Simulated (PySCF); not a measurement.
C3H8SSi.
Atom-mapped SMILES: `[SiH3:1][S:2][CH:3]1[CH2:4][CH2:5]1` (hydrogens: H6, H7, H8 on Si1; H9 on C3; H10, H11 on C4; H12, H13 on C5)

The same species was optimised twice, with GFN2-xTB and with PBE0-D3(BJ)/def2-SVP (PySCF), and the same property calculations (PySCF, gas phase) were run on both structures.

```csv
coordinate,GFN2-xTB,PBE0-D3(BJ)/def2-SVP,change
Si1–H6 (Å),1.451,1.491,+0.040
Si1–H7 (Å),1.459,1.495,+0.036
Si1–H8 (Å),1.459,1.494,+0.035
C4–H10 (Å),1.079,1.093,+0.014
C5–H12 (Å),1.080,1.093,+0.013
C5–H13 (Å),1.080,1.094,+0.014
C4–H11 (Å),1.080,1.093,+0.013
C3–H9 (Å),1.081,1.095,+0.014
C3–C5 (Å),1.496,1.502,+0.006
C3–C4 (Å),1.494,1.500,+0.006
Si1–S2 (Å),2.141,2.145,+0.004
S2–C3 (Å),1.803,1.800,-0.003
C4–C5 (Å),1.498,1.497,-0.001
H6–Si1–H7 (°),113.4,109.9,-3.5
H6–Si1–H8 (°),113.3,109.9,-3.4
S2–Si1–H7 (°),107.9,111.0,+3.1
S2–Si1–H8 (°),108.4,111.4,+3.0
S2–Si1–H6 (°),103.4,106.2,+2.8
C4–C3–H9 (°),118.8,117.1,-1.7
S2–C3–H9 (°),112.0,113.7,+1.7
H7–Si1–H8 (°),110.0,108.4,-1.6
Si1–S2–C3–C4 (°),147,142,-5
```

Rotational constants: A = 6906, B = 1839, C = 1576 MHz (GFN2-xTB) against A = 6620, B = 1879, C = 1587 MHz (PBE0-D3(BJ)/def2-SVP). Point groups within 0.08 Å: C1 and C1. Atoms that the bonding makes alike are paired by their places after alignment.

On the GFN2-xTB structure: isotropic polarisability (au) 81.6 [CAM-B3LYP/def2-SVPD]; HOMO (eV) -8.09 [CAM-B3LYP/def2-SVPD]; LUMO (eV) 1.03 [CAM-B3LYP/def2-SVPD]; dipole (D) 1.62 [CAM-B3LYP/def2-SVPD]; HOMO (eV) -6.80 [PBE0/pcSseg-1]; LUMO (eV) 0.33 [PBE0/pcSseg-1]; dipole (D) 1.69 [PBE0/pcSseg-1]; GIAO shielding of Si1 (ppm) 406.8 [PBE0/pcSseg-1]; GIAO shielding of S2 (ppm) 640.0 [PBE0/pcSseg-1]; GIAO shielding of C3 (ppm) 170.6 [PBE0/pcSseg-1]; GIAO shielding of C4/C5 (mean) (ppm) 175.9 [PBE0/pcSseg-1].

Question: What do these properties become on the PBE0-D3(BJ)/def2-SVP structure?

Answer: 
| property | level | on GFN2-xTB | on PBE0-D3(BJ)/def2-SVP | change |
| --- | --- | --- | --- | --- |
| isotropic polarisability (au) | CAM-B3LYP/def2-SVPD | 81.6 | 83.2 | +1.6 |
| HOMO (eV) | CAM-B3LYP/def2-SVPD | -8.09 | -8.24 | -0.15 |
| LUMO (eV) | CAM-B3LYP/def2-SVPD | 1.03 | 1.01 | -0.02 |
| dipole (D) | CAM-B3LYP/def2-SVPD | 1.62 | 1.60 | -0.02 |
| energy, GFN2-xTB geometry as zero (kcal/mol) | CAM-B3LYP/def2-SVPD | 0.0 | -1.4 | -1.4 |
| HOMO (eV) | PBE0/pcSseg-1 | -6.80 | -6.97 | -0.17 |
| LUMO (eV) | PBE0/pcSseg-1 | 0.33 | 0.35 | +0.02 |
| dipole (D) | PBE0/pcSseg-1 | 1.69 | 1.64 | -0.05 |
| energy, GFN2-xTB geometry as zero (kcal/mol) | PBE0/pcSseg-1 | 0.0 | -1.5 | -1.5 |
| GIAO shielding of Si1 (ppm) | PBE0/pcSseg-1 | 406.8 | 404.2 | -2.6 |
| GIAO shielding of S2 (ppm) | PBE0/pcSseg-1 | 640.0 | 636.8 | -3.2 |
| GIAO shielding of C3 (ppm) | PBE0/pcSseg-1 | 170.6 | 170.7 | +0.1 |
| GIAO shielding of C4/C5 (mean) (ppm) | PBE0/pcSseg-1 | 175.9 | 173.0 | -2.9 |

The heavy atoms differ by 0.047 Å rms after alignment. Among all bonds Si1–H6 changes most (+0.040 Å). Changes are differences of the printed values. Neither structure is proved a minimum here.

Conformer computed: `[SiH3:1][S:2][CH:3]1[CH2:4][CH2:5]1`: Si1–S2–C3–C4 142°.

Wall-clock times with 13 atoms in the input: PBE0/pcSseg-1 NMR shielding (2 runs), 11 to 12 s each; PBE0-D3(BJ)/def2-SVP geometry optimisation, 30 s; TDDFT CAM-B3LYP/def2-SVPD (2 runs), 23 to 54 s each. They ran on one thread of AMD EPYC 7R43 (where recorded). The times give a sense of scale, and aren't a controlled comparison. Some hosts were shared, so the times are rough.
